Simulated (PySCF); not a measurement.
**Excitation energy of At by level of theory**

At [Xe] 4f14 5d10 6s2 6p5 (2P) → At [Xe] 4f14 5d10 6s1 6p6 (2S), as a difference of total energies. Computed with PySCF 2.14 in x2c-QZVPPall, with scalar relativity by spin-free X2C-1e. The calculations carry no spin-orbit coupling.

```json
{"method": "UHF", "excitation energy (cm⁻¹)": "118620"}
{"method": "r2SCAN0", "excitation energy (cm⁻¹)": "108620"}
{"method": "BP86", "excitation energy (cm⁻¹)": "102150"}
```

The upper state lies above the first ionisation limit, where it may autoionise and the basis confines it.
